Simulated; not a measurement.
All-electron atom: Re V in [Xe] 4f14 5d3. Method: non-relativistic Kohn-Sham, PBE, spin-polarised, spherical densities, point nucleus; open shells are filled with parallel spins first (spin-orbit coupling, left out, can overturn this in heavy ions); relativity is left out, which matters for an element this heavy; computed with a radial shooting solver on a logarithmic mesh with Libxc functionals.

Unscreened Slater integrals over Kohn-Sham orbitals (hartree). They are taken over the spin-up orbitals. Empty in this configuration: 6s.

| integral | value |
|---|---|
| F0(5d,5d) | 0.57382 |
| F2(5d,5d) | 0.30481 |
| F4(5d,5d) | 0.20391 |
| F0(5d,5p) | 0.63694 |
| F2(5d,5p) | 0.32680 |
| G1(5d,5p) | 0.40174 |
| G3(5d,5p) | 0.25015 |
| F0(5d,4f) | 0.73262 |
| F2(5d,4f) | 0.17501 |
| F4(5d,4f) | 0.082452 |
| G1(5d,4f) | 0.061220 |
| G3(5d,4f) | 0.056386 |
| G5(5d,4f) | 0.044740 |
| F0(5d,5s) | 0.65507 |
| G2(5d,5s) | 0.29071 |
| F0(5d,6s) | 0.41175 |
| G2(5d,6s) | 0.080377 |
| F0(5p,5p) | 0.73245 |
| F2(5p,5p) | 0.39772 |
| F0(5p,4f) | 0.90299 |
| F2(5p,4f) | 0.27253 |
| G2(5p,4f) | 0.10534 |
| G4(5p,4f) | 0.088302 |
| F0(5p,5s) | 0.76263 |
| G1(5p,5s) | 0.52849 |
| F0(5p,6s) | 0.42983 |
| G1(5p,6s) | 0.036145 |
| F0(4f,4f) | 1.6312 |
| F2(4f,4f) | 0.79861 |
| F4(4f,4f) | 0.50599 |
| F6(4f,4f) | 0.36547 |
| F0(4f,5s) | 0.96900 |
| G3(4f,5s) | 0.11718 |
| F0(4f,6s) | 0.46385 |
| G3(4f,6s) | 0.016140 |
| F0(5s,5s) | 0.79780 |
| F0(5s,6s) | 0.43501 |
| G0(5s,6s) | 0.023562 |
| F0(6s,6s) | 0.35232 |

Derived for the open shells (J is the average intra-shell exchange parameter used in DFT+U). 5d: Racah B = F2/49 - 5 F4/441 = 0.003909 hartree, C = 35 F4/441 = 0.01618 hartree, C/B = 4.14, F4/F2 = 0.669, J = (F2 + F4)/14 = 0.03634 hartree.

Cost: the run behind this took 0.19 s of wall time on one thread (processor not recorded).
